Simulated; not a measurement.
`CC[O][AlH2]` + `CC(C)(C)N` → `CCNC(C)(C)C` + `[OH][AlH2]`  (substitution at a C–O bond)

Isolated molecules relaxed with PBE0-D4/def2-TZVP; ΔE leaves out vibrations. CCSD(T)/CBS adds triple-zeta CCSD(T) − MP2 to the extrapolated MP2 energy (def2 sets, frozen cores). This one scheme is used for every species. DFT in def2-TZVPP. Each species was taken in one conformer, which may not be the lowest.

| level | ΔE (kcal/mol) |
| --- | --- |
| LDA (SPW92) | -3.1 |
| PBE-D4 | -1.7 |
| PBE-QIDH | -2.1 |
| PBE | -0.2 |
| r2SCAN | -0.7 |
| CCSD(T)/def2-TZVPP | -2.5 |
| MP2/def2-QZVPP | -3.8 |
| HF/CBS(def2) | 2.7 |

(1) What does CCSD(T)/CBS give? (An estimate is asked.)

Largest T1 diagnostic among the species: 0.012.

Answers

(1) Computed: -2.7 kcal/mol. The listed levels differ from it by -0.4, 1.0, 0.6, 2.5, 2.0, 0.2, -1.1, 5.4 kcal/mol.

In def2-TZVPP, CCSD(T) changes the Hartree–Fock value by −5.1 kcal/mol (the triples alone add −0.6 kcal/mol) and MP2 changes it by −6.3 kcal/mol. Leaving LDA and LC-ωPBE aside and taking each functional with its dispersion term where it has one, the values, not all of them listed here, spread over 2.0 kcal/mol, from revPBE-D4 to B2PLYP. LDA lies −2.9 kcal/mol from PBE without D4.

CCSD(T)/CBS has its own doubt, a few kJ/mol and more with outer-core shells, so smaller differences from it don't rank the levels.

Wall-clock times of runs on species here (5 to 22 atoms): LC-wPBE/def2-TZVPP single point (2 runs), 0.86 to 3.7 s each on 2 to 3 threads, plus one NVIDIA H100 GPU for one of the runs; PBE0-D4/def2-TZVP vibrational analysis (3 runs), 22 s to 5.1 min each on 2 to 4 threads. The processor wasn't recorded. Some GPUs were shared with other jobs. The program was a development build.
